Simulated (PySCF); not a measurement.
PySCF job for Mg(Me)(SiH3) (CH6MgSi), SMILES [CH3][Mg][SiH3], ωB97X/def2-TZVPD. Geometry optimised at B3LYP-D3(BJ)/def2-SVP.

```python
import numpy as np
from pyscf import gto, scf, dft, lo
from pyscf.data import radii
from pyscf.prop.polarizability import rks as pol

mol = gto.M(
    atom='''
    Mg    0.00000000   -0.00000000   -0.67576285
    C    -0.00000000    0.00000000   -2.77313131
    H    -0.88172340    0.52265521   -3.18516147
    H    -0.01177098   -1.02492247   -3.18516148
    H     0.89349439    0.50226726   -3.18516148
    Si    0.00000000    0.00000000    1.91375184
    H     0.29849990   -1.34845208    2.50363357
    H    -1.31704372    0.41571754    2.50363357
    H     1.01854381    0.93273455    2.50363357
    ''',
    basis='def2-TZVPD',
    charge=0,
    spin=0,
    symmetry=True,
    max_memory=1600,
    verbose=4,
)
mf = dft.RKS(mol, xc='wb97x').density_fit(auxbasis='def2-universal-jkfit')
mf.grids.level = 3
mf.conv_tol = 1e-10
mf.max_cycle = 100
mf.kernel()
mf.analyze()

# [left out here: the lines that compute and print the populations, bond orders and multipoles]
```

It prints:

```
PySCF version 2.14.0

[INPUT] verbose = 4
[INPUT] num. atoms = 9
[INPUT] num. electrons = 38
[INPUT] charge = 0
[INPUT] spin (= nelec alpha-beta = 2S) = 0
[INPUT] symmetry True subgroup None
[INPUT] Mole.unit = angstrom
[INPUT] Symbol           X                Y                Z      unit          X                Y                Z       unit  Magmom
[INPUT]  1 Mg     0.000000000000   0.000000000000  -0.675762850000 AA    0.000000000000   0.000000000000  -1.277006711656 Bohr   0.0
[INPUT]  2 C      0.000000000000   0.000000000000  -2.773131310000 AA    0.000000000000   0.000000000000  -5.240458683356 Bohr   0.0
[INPUT]  3 H     -0.881723400000   0.522655210000  -3.185161470000 AA   -1.666215743620   0.987675204477  -6.019082840817 Bohr   0.0
[INPUT]  4 H     -0.011770980000  -1.024922470000  -3.185161480000 AA   -0.022243928418  -1.936822767213  -6.019082859714 Bohr   0.0
[INPUT]  5 H      0.893494390000   0.502267260000  -3.185161480000 AA    1.688459690935   0.949147562736  -6.019082859714 Bohr   0.0
[INPUT]  6 Si     0.000000000000   0.000000000000   1.913751840000 AA    0.000000000000   0.000000000000   3.616466847982 Bohr   0.0
[INPUT]  7 H      0.298499900000  -1.348452080000   2.503633570000 AA    0.564083059210  -2.548205123300   4.731181763567 Bohr   0.0
[INPUT]  8 H     -1.317043720000   0.415717540000   2.503633570000 AA   -2.488851924878   0.785592295778   4.731181763567 Bohr   0.0
[INPUT]  9 H      1.018543810000   0.932734550000   2.503633570000 AA    1.924768846771   1.762612846419   4.731181763567 Bohr   0.0

nuclear repulsion = 106.306716942415
point group symmetry = C3, use subgroup C1
symmetry origin: [-5.84327908e-18  4.97296356e-10 -9.94592666e-10]
symmetry axis x: [ 4.12199188e-01 -9.11093754e-01  3.70049759e-10]
symmetry axis y: [9.11093754e-01 4.12199188e-01 3.20850358e-10]
symmetry axis z: [-4.44858957e-10  2.04895428e-10  1.00000000e+00]
num. orbitals of irrep A = 169
number of shells = 71
number of NR pGTOs = 243
[...]
MO #103 energy= 1.22564647899298   occ= 0
MO #104 energy= 1.26952667265062   occ= 0
MO #105 energy= 1.26953356212699   occ= 0
MO #106 energy= 1.31801254250521   occ= 0
MO #107 energy= 1.31801362991327   occ= 0
MO #108 energy= 1.32071521040574   occ= 0
MO #109 energy= 1.34854205449457   occ= 0
MO #110 energy= 1.35019483933471   occ= 0
MO #111 energy= 1.35019904939607   occ= 0
MO #112 energy= 1.51597855613446   occ= 0
MO #113 energy= 1.66316034410683   occ= 0
MO #114 energy= 1.66317439643816   occ= 0
MO #115 energy= 1.74720622207689   occ= 0
MO #116 energy= 1.74963006991637   occ= 0
MO #117 energy= 1.85473780277963   occ= 0
MO #118 energy= 1.85474965057155   occ= 0
MO #119 energy= 1.91260557114697   occ= 0
MO #120 energy= 1.97322459656924   occ= 0
MO #121 energy= 2.01651928460325   occ= 0
MO #122 energy= 2.01652380799231   occ= 0
MO #123 energy= 2.04406273839084   occ= 0
MO #124 energy= 2.04406446770383   occ= 0
MO #125 energy= 2.07497480710585   occ= 0
MO #126 energy= 2.07497768077772   occ= 0
MO #127 energy= 2.08726566000647   occ= 0
MO #128 energy= 2.09748915390663   occ= 0
MO #129 energy= 2.10179422143901   occ= 0
MO #130 energy= 2.10179614157854   occ= 0
MO #131 energy= 2.28306257325054   occ= 0
MO #132 energy= 2.34492712751076   occ= 0
MO #133 energy= 2.35097824804582   occ= 0
MO #134 energy= 2.35099187176988   occ= 0
MO #135 energy= 2.4828421384992    occ= 0
MO #136 energy= 2.5540381900044    occ= 0
MO #137 energy= 2.62788865480184   occ= 0
MO #138 energy= 2.6279053955339    occ= 0
MO #139 energy= 2.64439053942861   occ= 0
MO #140 energy= 2.64439137028128   occ= 0
MO #141 energy= 2.80718144153756   occ= 0
MO #142 energy= 2.80718241772629   occ= 0
MO #143 energy= 2.94430741190816   occ= 0
MO #144 energy= 3.03814613674537   occ= 0
MO #145 energy= 3.03814720068077   occ= 0
MO #146 energy= 3.0642143797964    occ= 0
MO #147 energy= 3.24636414946467   occ= 0
MO #148 energy= 3.325008218757     occ= 0
MO #149 energy= 3.32502873066595   occ= 0
MO #150 energy= 3.33095523240967   occ= 0
MO #151 energy= 3.3309765159142    occ= 0
MO #152 energy= 3.43910359503533   occ= 0
MO #153 energy= 3.67583512825252   occ= 0
MO #154 energy= 3.72308473850253   occ= 0
MO #155 energy= 3.72309386520916   occ= 0
MO #156 energy= 4.44983848872111   occ= 0
MO #157 energy= 4.44987228172378   occ= 0
MO #158 energy= 4.57378684792311   occ= 0
MO #159 energy= 5.24314615745909   occ= 0
MO #160 energy= 6.40119037207249   occ= 0
MO #161 energy= 6.40119284815307   occ= 0
MO #162 energy= 6.42320354019985   occ= 0
MO #163 energy= 6.54744279592479   occ= 0
MO #164 energy= 6.54744460976007   occ= 0
MO #165 energy= 6.60888622838769   occ= 0
MO #166 energy= 6.60888624580232   occ= 0
MO #167 energy= 6.8632672736739    occ= 0
MO #168 energy= 10.6449735363122   occ= 0
MO #169 energy= 22.2987055712752   occ= 0
 ** Mulliken pop on meta-lowdin orthogonal AOs  **
 ** Mulliken pop  **
pop of  0 Mg 1s           1.99999
pop of  0 Mg 2s           1.99972
pop of  0 Mg 3s           0.75769
pop of  0 Mg 4s           0.00487
pop of  0 Mg 5s           0.00022
pop of  0 Mg 2px          1.99979
pop of  0 Mg 2py          1.99979
pop of  0 Mg 2pz          1.99988
pop of  0 Mg 3px          0.00052
pop of  0 Mg 3py          0.00052
pop of  0 Mg 3pz          0.02432
pop of  0 Mg 4px          0.00016
pop of  0 Mg 4py          0.00016
pop of  0 Mg 4pz          0.00846
pop of  0 Mg 5px          0.00036
pop of  0 Mg 5py          0.00036
pop of  0 Mg 5pz          0.00864
pop of  0 Mg 6px          0.00007
pop of  0 Mg 6py          0.00007
pop of  0 Mg 6pz          0.00370
pop of  0 Mg 3dxy         0.00000
pop of  0 Mg 3dyz         0.00008
pop of  0 Mg 3dz^2        0.00072
pop of  0 Mg 3dxz         0.00008
pop of  0 Mg 3dx2-y2      0.00000
pop of  0 Mg 4dxy         0.00014
pop of  0 Mg 4dyz         0.00018
pop of  0 Mg 4dz^2        0.00410
pop of  0 Mg 4dxz         0.00018
pop of  0 Mg 4dx2-y2      0.00014
pop of  0 Mg 5dxy         0.00004
pop of  0 Mg 5dyz         0.00040
pop of  0 Mg 5dz^2        0.00055
pop of  0 Mg 5dxz         0.00040
pop of  0 Mg 5dx2-y2      0.00004
pop of  1 C 1s            1.99991
pop of  1 C 2s            1.16116
pop of  1 C 3s            0.00609
pop of  1 C 4s            0.00158
pop of  1 C 5s            0.00122
pop of  1 C 6s            0.00067
pop of  1 C 2px           1.12323
pop of  1 C 2py           1.12323
pop of  1 C 2pz           1.48268
pop of  1 C 3px           0.00005
pop of  1 C 3py           0.00005
pop of  1 C 3pz           0.01656
pop of  1 C 4px           0.00018
pop of  1 C 4py           0.00018
pop of  1 C 4pz           0.00022
pop of  1 C 3dxy          0.00077
pop of  1 C 3dyz          0.00013
pop of  1 C 3dz^2         0.00130
pop of  1 C 3dxz          0.00013
pop of  1 C 3dx2-y2       0.00077
pop of  1 C 4dxy          0.00010
pop of  1 C 4dyz          0.00077
pop of  1 C 4dz^2         0.00025
pop of  1 C 4dxz          0.00077
pop of  1 C 4dx2-y2       0.00010
pop of  1 C 5dxy          0.00000
pop of  1 C 5dyz          0.00026
pop of  1 C 5dz^2         0.00134
pop of  1 C 5dxz          0.00026
pop of  1 C 5dx2-y2       0.00000
pop of  1 C 4f-3          0.00074
pop of  1 C 4f-2          0.00000
pop of  1 C 4f-1          0.00000
pop of  1 C 4f+0          0.00055
pop of  1 C 4f+1          0.00000
pop of  1 C 4f+2          0.00000
pop of  1 C 4f+3          0.00000
pop of  2 H 1s            0.89287
pop of  2 H 2s            0.00295
pop of  2 H 3s            0.00163
pop of  2 H 2px           0.00038
pop of  2 H 2py           0.00014
pop of  2 H 2pz           0.00211
pop of  2 H 3px           0.00012
pop of  2 H 3py           0.00008
pop of  2 H 3pz           0.00231
pop of  3 H 1s            0.89287
pop of  3 H 2s            0.00295
pop of  3 H 3s            0.00163
pop of  3 H 2px           0.00001
pop of  3 H 2py           0.00051
pop of  3 H 2pz           0.00211
pop of  3 H 3px           0.00006
pop of  3 H 3py           0.00014
pop of  3 H 3pz           0.00231
pop of  4 H 1s            0.89288
pop of  4 H 2s            0.00295
pop of  4 H 3s            0.00163
pop of  4 H 2px           0.00039
pop of  4 H 2py           0.00013
pop of  4 H 2pz           0.00211
pop of  4 H 3px           0.00012
pop of  4 H 3py           0.00008
pop of  4 H 3pz           0.00231
pop of  5 Si 1s           1.99999
pop of  5 Si 2s           1.99970
pop of  5 Si 3s           1.23885
pop of  5 Si 4s           0.00879
pop of  5 Si 5s           0.00171
pop of  5 Si 6s           0.00136
pop of  5 Si 2px          1.99985
pop of  5 Si 2py          1.99985
pop of  5 Si 2pz          1.99986
pop of  5 Si 3px          0.84547
pop of  5 Si 3py          0.84547
pop of  5 Si 3pz          1.29209
pop of  5 Si 4px          0.00402
pop of  5 Si 4py          0.00402
pop of  5 Si 4pz          0.00485
pop of  5 Si 5px          0.00058
pop of  5 Si 5py          0.00058
pop of  5 Si 5pz          0.00090
pop of  5 Si 6px          0.00005
pop of  5 Si 6py          0.00005
pop of  5 Si 6pz          0.00006
pop of  5 Si 3dxy         0.00633
pop of  5 Si 3dyz         0.00219
pop of  5 Si 3dz^2        0.01883
pop of  5 Si 3dxz         0.00219
pop of  5 Si 3dx2-y2      0.00633
pop of  5 Si 4dxy         0.00070
pop of  5 Si 4dyz         0.00137
pop of  5 Si 4dz^2        0.00045
pop of  5 Si 4dxz         0.00137
pop of  5 Si 4dx2-y2      0.00070
pop of  5 Si 5dxy         0.00027
pop of  5 Si 5dyz         0.00016
pop of  5 Si 5dz^2        0.00197
pop of  5 Si 5dxz         0.00016
pop of  5 Si 5dx2-y2      0.00027
pop of  5 Si 4f-3         0.00041
pop of  5 Si 4f-2         0.00007
pop of  5 Si 4f-1         0.00002
pop of  5 Si 4f+0         0.00103
pop of  5 Si 4f+1         0.00002
pop of  5 Si 4f+2         0.00007
pop of  5 Si 4f+3         0.00024
pop of  6 H 1s            1.07840
pop of  6 H 2s            0.00188
pop of  6 H 3s            0.00045
pop of  6 H 2px           0.00038
pop of  6 H 2py           0.00228
pop of  6 H 2pz           0.00073
pop of  6 H 3px           0.00060
pop of  6 H 3py           0.00073
pop of  6 H 3pz           0.00031
pop of  7 H 1s            1.07840
pop of  7 H 2s            0.00188
pop of  7 H 3s            0.00045
pop of  7 H 2px           0.00219
pop of  7 H 2py           0.00048
pop of  7 H 2pz           0.00073
pop of  7 H 3px           0.00072
pop of  7 H 3py           0.00060
pop of  7 H 3pz           0.00031
pop of  8 H 1s            1.07840
pop of  8 H 2s            0.00188
pop of  8 H 3s            0.00045
pop of  8 H 2px           0.00143
pop of  8 H 2py           0.00124
pop of  8 H 2pz           0.00073
pop of  8 H 3px           0.00067
pop of  8 H 3py           0.00066
pop of  8 H 3pz           0.00031
 [note: PySCF takes these on meta-Lowdin orbitals]
 ** Mulliken atomic charges  **
charge of    0Mg =      1.18362
charge of    1C =     -0.92528
charge of    2H =      0.09741
charge of    3H =      0.09741
charge of    4H =      0.09740
charge of    5Si =     -0.29323
charge of    6H =     -0.08577
charge of    7H =     -0.08577
charge of    8H =     -0.08577
Dipole moment(X, Y, Z, Debye):  0.00003, -0.00003, -1.06738
Mulliken charges [ 0.6475 -1.0132  0.2027  0.2027  0.2027  0.095  -0.1125 -0.1125 -0.1125] spin [0. 0. 0. 0. 0. 0. 0. 0. 0.]
lowdin charges [ 0.7168 -0.3349 -0.0483 -0.0483 -0.0483  0.2904 -0.1758 -0.1758 -0.1758] spin [0. 0. 0. 0. 0. 0. 0. 0. 0.]
meta_lowdin charges [ 1.1836 -0.9253  0.0974  0.0974  0.0974 -0.2932 -0.0858 -0.0858 -0.0858] spin [0. 0. 0. 0. 0. 0. 0. 0. 0.]
IAO charges [ 1.2852 -1.0647  0.1274  0.1274  0.1274 -0.2593 -0.1145 -0.1145 -0.1145] spin [0. 0. 0. 0. 0. 0. 0. 0. 0.]
bond order Mg1-C2: Mayer 0.620, Wiberg (Lowdin) 0.749
bond order Mg1-H3: Mayer 0.040, Wiberg (Lowdin) 0.118
bond order C2-H3: Mayer 1.023, Wiberg (Lowdin) 1.074
bond order Mg1-H4: Mayer 0.040, Wiberg (Lowdin) 0.118
bond order C2-H4: Mayer 1.023, Wiberg (Lowdin) 1.074
bond order H3-H4: Mayer 0.041, Wiberg (Lowdin) 0.154
bond order Mg1-H5: Mayer 0.040, Wiberg (Lowdin) 0.118
bond order C2-H5: Mayer 1.023, Wiberg (Lowdin) 1.074
bond order H3-H5: Mayer 0.041, Wiberg (Lowdin) 0.154
bond order H4-H5: Mayer 0.041, Wiberg (Lowdin) 0.154
bond order Mg1-Si6: Mayer 0.838, Wiberg (Lowdin) 0.820
bond order Mg1-H7: Mayer 0.020, Wiberg (Lowdin) 0.129
bond order Si6-H7: Mayer 0.936, Wiberg (Lowdin) 1.043
bond order Mg1-H8: Mayer 0.020, Wiberg (Lowdin) 0.129
bond order Si6-H8: Mayer 0.936, Wiberg (Lowdin) 1.043
bond order H7-H8: Mayer 0.011, Wiberg (Lowdin) 0.140
bond order Mg1-H9: Mayer 0.020, Wiberg (Lowdin) 0.129
bond order Si6-H9: Mayer 0.936, Wiberg (Lowdin) 1.043
bond order H7-H9: Mayer 0.011, Wiberg (Lowdin) 0.140
bond order H8-H9: Mayer 0.011, Wiberg (Lowdin) 0.140
dipole / D [ 0.     -0.     -1.0674] traceless quadrupole (Buckingham) / D A [[ 7.40760e+00  0.00000e+00  1.00000e-04]
 [ 0.00000e+00  7.40760e+00  1.00000e-04]
 [ 1.00000e-04  1.00000e-04 -1.48153e+01]]
ESP charges [ 0.7795 -0.8556  0.1476  0.1471  0.1475 -0.3813  0.0036  0.004   0.0076]
Isotropic polarizability 79.5706490953
Polarizability anisotropy 37.5492750481
```

Self-consistency was reached.
